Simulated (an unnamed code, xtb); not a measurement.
PBE against CCSD(T) for [stibine]+, multiplicity 2. Each level is taken at its own relaxed geometries (xtb for GFN1-xTB; the unnamed code for the rest; where no basis is named, def2-TZVP with def2 ECPs; correlated levels with the program's default frozen cores; DFT functionals carry a dispersion term only where D3 is named).

The structure compared is the lowest at CCSD(T) among those that both levels reach and that pass the checks made (modes over 15 cm⁻¹, clear bonding, no singlet with degenerate open orbitals and, where defined, T1 under 0.022 for singlets or 0.03 for open shells and <S²> within 0.1 of the pure value). Its geometry at CCSD(T):

```xyz
4

Sb     0.0012    -0.0028     0.3906
H     -1.0195    -1.2114    -0.1360
H     -0.5408     1.4897    -0.1179
H      1.5591    -0.2754    -0.1368
```
Charge +1, spin multiplicity 2.

```tsv
quantity	GFN1-xTB	HF	PBE	r2SCAN	MP2	CCSD(T)	PBE − CCSD(T)
mean Sb–H bond (Å)	1.657	1.660	1.694	1.677	1.656	1.667	+0.027
highest mode (cm⁻¹)	1981	2236	2009	2088	2210	2139	-130
harmonic zero-point energy (kcal/mol)	11.41	12.97	11.50	11.93	12.57	12.20	-0.70
```

The ab initio and DFT runs are unrestricted. Only some starts were tried; other isomers or loose complexes may lie lower. Modes are matched by rank, not by symmetry. 

CCSD(T) is a level with limits of its own, so these are differences from it and not errors. Differences are taken before rounding.
Like structures have the same bonds, angles within 12° and torsions within 30°; open shells and d-metal species must also agree within 0.045 Å and 12 % in the top mode, and such a diatomic may not be both longer by over 0.015 Å and stiffer by over 3 % at one level, to screen out the grossest mismatches of electronic state.
Spin–orbit coupling is left out, which matters for heavy atoms.
GFN1-xTB: This xTB method has no spin polarisation; the multiplicity only sets the occupations.
CCSD(T): Frozen orbitals beyond the core potentials: 4.
Bonds are judged by distance (1.2 times the sum of covalent radii, 1.32 for bridging hydrogen, 1.5 where pieces are held stiffly; atoms across a flat four-ring of two O, N, S or halogen bridges, and doubly bridged s-block atoms, are not joined).
